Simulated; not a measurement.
The numbers below are computed, except where a source is named.
Species: I+. Configuration: [Kr] 4d10 5s2 5p4 (the NIST ground configuration). Code: a radial shooting solver on a logarithmic mesh with Libxc functionals. Model: non-relativistic Kohn-Sham, LDA (Slater exchange, Perdew-Wang correlation), spin-polarised, spherical densities, point nucleus; open shells are filled with parallel spins first (spin-orbit coupling, left out, can overturn this in heavy ions); relativity is left out, which matters for an element this heavy.

Local quantities along the radius. ELF = 1/(1 + alpha^2) is the electron localisation function; alpha = (tau - tau_W)/tau_unif compares the Pauli kinetic energy density with that of the uniform gas (summed over spins); 4 pi r^2 rho is in e/bohr; r v_xc is r times the local exchange-correlation potential of spin up (hartree bohr); -r V(r) is the screened charge that the Kohn-Sham potential of spin up presents (atomic units).

r (bohr)    ELF    alpha  4 pi r^2 rho    r v_xc  -r V(r)
0.001932  0.999  0.02275         4.008  -0.08416    52.49
0.002231  0.999  0.02374         5.178  -0.09618    52.41
0.002577  0.999  0.02495         6.659   -0.1097    52.32
0.002976  0.999  0.02641         8.514   -0.1250    52.21
0.003437  0.999  0.02821         10.81   -0.1420    52.09
0.003969  0.999  0.03045         13.63   -0.1610    51.94
0.004547  0.999  0.03308         16.83   -0.1807    51.79
0.005252  0.999  0.03660         20.84   -0.2036    51.60
0.006065  0.998  0.04115         25.51   -0.2285    51.39
0.007004  0.998  0.04710         30.82   -0.2554    51.14
0.008089  0.997  0.05507         36.68   -0.2840    50.86
0.009342  0.996  0.06594         42.90   -0.3140    50.53
0.01079   0.993  0.08115         49.20   -0.3449    50.17
0.01236   0.990   0.1015         54.86   -0.3743    49.77
0.01428   0.983   0.1330         60.10   -0.4050    49.30
0.01649   0.968   0.1807         64.06   -0.4342    48.78
0.01904   0.939   0.2547         66.30   -0.4611    48.18
0.02199   0.879   0.3707         66.62   -0.4848    47.52
0.02539   0.767   0.5504         65.17   -0.5052    46.77
0.02933   0.603   0.8115         62.58   -0.5234    45.95
0.0336    0.446    1.115         60.10   -0.5408    45.09
0.0388    0.340    1.393         58.79   -0.5637    44.08
0.04481   0.319    1.462         60.10   -0.5963    42.98
0.05176   0.380    1.277         64.68   -0.6416    41.77
0.05977   0.506   0.9881         71.96   -0.6979    40.46
0.06903   0.640   0.7508         80.00   -0.7590    39.03
0.07972   0.723   0.6186         85.95   -0.8162    37.50
0.09134   0.740   0.5921         87.30   -0.8593    35.95
0.1055    0.686   0.6773         83.28   -0.8887    34.21
0.1218    0.549   0.9061         75.33   -0.9033    32.38
0.1407    0.394    1.240         67.40   -0.9151    30.46
0.1625    0.334    1.413         63.73   -0.9442    28.48
0.1876    0.409    1.201         65.89    -1.003    26.45
0.2167    0.575   0.8591         71.12    -1.081    24.39
0.2483    0.707   0.6442         73.61    -1.146    22.44
0.2867    0.760   0.5616         68.81    -1.179    20.42
0.3311    0.710   0.6388         56.00    -1.159    18.46
0.3824    0.494    1.011         40.16    -1.094    16.56
0.4417    0.234    1.809         28.25    -1.028    14.73
0.5101    0.208    1.952         24.05    -1.028    12.97
0.5891    0.444    1.120         25.75    -1.107    11.30
0.6749    0.694   0.6633         28.07    -1.195    9.791
0.7794    0.776   0.5371         27.25    -1.245    8.308
0.9001    0.739   0.5941         22.47    -1.232    6.990
1.04      0.598   0.8198         15.99    -1.165    5.864
1.201     0.385    1.265         10.42    -1.078    4.925
1.387     0.256    1.704         6.938    -1.015    4.159
1.601     0.301    1.526         5.224   -0.9997    3.551
1.835     0.501   0.9990         4.384    -1.011    3.091
2.119     0.714   0.6328         3.609    -1.014    2.694
2.447     0.792   0.5121         2.703   -0.9840    2.371
2.826     0.768   0.5491         1.763   -0.9127    2.109
3.263     0.654   0.7278        0.9811   -0.8053    1.892
3.769     0.439    1.130        0.4580   -0.6734    1.706
4.353     0.198    2.012        0.1762   -0.5311    1.542
4.987     0.060    3.944       0.05874   -0.4000    1.403
5.759     0.011    9.314       0.01456   -0.2761    1.277
6.651     0.001    26.07      0.002762   -0.1752    1.175
7.681     0.000    88.71     0.0003875   -0.1006    1.101

On this mesh the ELF has minima near r = 0.045, 0.16, 0.51, 1.4 bohr, which separate the shells, and maxima near 0.091 (0.74), 0.29 (0.76), 0.78 (0.78), 2.4 (0.79).

Cost: the calculation behind this took 0.18 s (wall time) on one thread (processor not recorded).
